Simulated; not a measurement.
`[CH3][In]([NH2])[OH]` → `[CH3]`• + `[NH2][In][OH]`•  (homolysis of the C–In bond)

Computed with an electronic-structure code on PBE0-D4/def2-TZVP structures; ΔE is electronic, products minus reactants. CBS: MP2 limit from def2 TZ/QZ plus the TZ coupled-cluster correction, frozen cores. This one scheme is used for every species. Functionals use def2-TZVPP. B3LYP here is the variant with VWN-RPA as its local correlation; programs differ in this. No spin–orbit coupling; open shells (•) take unrestricted orbitals. def2 core potentials past Kr. For In outer-core shells are correlated without core-valence functions, which leaves a few kJ/mol of doubt a bond. Each species was taken in one conformer, which may not be the lowest.

CCSD(T)/CBS gives +287.6 kJ/mol.

Task: Another level gave +277.5 kJ/mol. Which?
A. revPBE/def2-TZVPP
B. B3LYP/def2-TZVPP
C. CAM-B3LYP-D4/def2-TZVPP
D. CCSD(T)/def2-TZVPP

Result: D. CCSD(T)/def2-TZVPP 277.5, CAM-B3LYP-D4 265.5, B3LYP 242.0, revPBE 233.5 kJ/mol.

Largest T1 diagnostic among the species: 0.021.

In def2-TZVPP, CCSD(T) changes the Hartree–Fock value by +106.0 kJ/mol (the triples alone add +7.7 kJ/mol) and MP2 changes it by +122.2 kJ/mol; breaking electron pairs costs correlation energy, which Hartree–Fock lacks. At CCSD(T), def2-SVP lies −26.2 kJ/mol from the extrapolated value and def2-TZVPP −10.0 kJ/mol: correlation converges slowly with the basis, and small sets miss more of it in the bonded molecule than in its fragments. From BLYP to BHLYP (50 % exact exchange), in def2-TZVPP and without D4, ΔE moves by +18.3 kJ/mol.

CCSD(T)/CBS has its own doubt, a few kJ/mol and more with outer-core shells, so smaller differences from it don't rank the levels.

Wall times of runs on species here (4 to 10 atoms): PBE0-D4/def2-TZVPP single point (3 runs), 0.35 to 1.9 s each; B3LYP-D4/def2-TZVPP single point (3 runs), 0.45 to 2.8 s each; PBE0-D4/def2-TZVP relaxation (3 runs), 1.4 to 21 s each; CCSD(T)/def2-TZVPP single point (3 runs), 1.1 s to 1.7 min each. They ran on 2 to 4 threads of Arm Neoverse V2 (where recorded). Some hosts were shared with other jobs. The program was a development build.
